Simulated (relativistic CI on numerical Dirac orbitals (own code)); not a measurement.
# Energy levels of Pa3+

Calculated at this level of theory: Dirac-Coulomb-Breit CI, orbitals from a KLI potential per configuration, model QED (radiative potential, 1s self-energy scaled to tabulated hydrogen-like ionisation energies), valence Slater integrals scaled by 0.7 (own radial code, finite nucleus).

Configurations in the expansion (outside the closed core [Rn]): 5f2.

The lowest level is 5f2 3H_4, with 89 % of that term; Hund's rules for 5f2 give 3H with J = 4, in agreement.

```csv
No.,Configuration,Term,J,E (eV),%,Next component (%),Landé g,jj configuration (%)
1,5f2,3H,4,0.0000,89,10 1G,0.822,5f5/2^2 (96)
2,5f2,3F,2,0.4834,90,9 1D,0.700,5f5/2^2 (82)
3,5f2,3H,5,0.5270,100,,1.033,5f5/2 5f7/2 (100)
4,5f2,1G,4,0.8488,50,41 3F,1.086,5f5/2 5f7/2 (96)
5,5f2,3F,3,0.8678,100,,1.083,5f5/2 5f7/2 (100)
6,5f2,3H,6,1.0003,96,4 1I,1.160,5f7/2^2 (70)
7,5f2,3F,4,1.4786,58,40 1G,1.140,5f7/2^2 (100)
8,5f2,1D,2,1.7409,64,28 3P,1.110,5f5/2 5f7/2 (70)
9,5f2,3P,0,1.8982,94,6 1S,,5f5/2^2 (79)
10,5f2,1I,6,2.1112,96,4 3H,1.006,5f5/2 5f7/2 (70)
11,5f2,3P,1,2.1126,100,,1.501,5f5/2 5f7/2 (100)
12,5f2,3P,2,2.4927,72,27 1D,1.355,5f7/2^2 (85)
13,5f2,1S,0,4.3460,94,6 3P,,5f7/2^2 (79)
```

Energies count from the lowest computed level. Filled j subshells are mostly left out of the jj labels.

The mean weight of the leading LS term, summed over parents, in these 13 levels is 85 %, and that of the leading jj configuration (from the same eigenvectors) 87 %.

One configuration and one scale for all Slater integrals: terms of lower spin can come out thousands of cm⁻¹ low, and their order can be wrong.

Landé's interval rule says that E(J) − E(J−1) = AJ with one A. For the ground term the intervals give A = 850.2, 636.2 cm⁻¹ for J = 5, 6; the multiplet is regular.

LS names give the leading component of a level, which can be under half, so a name can repeat, a term be missing and a line seem to break the LS rules.

The calculation behind this took 0.17 s of wall time on one thread (processor not recorded).
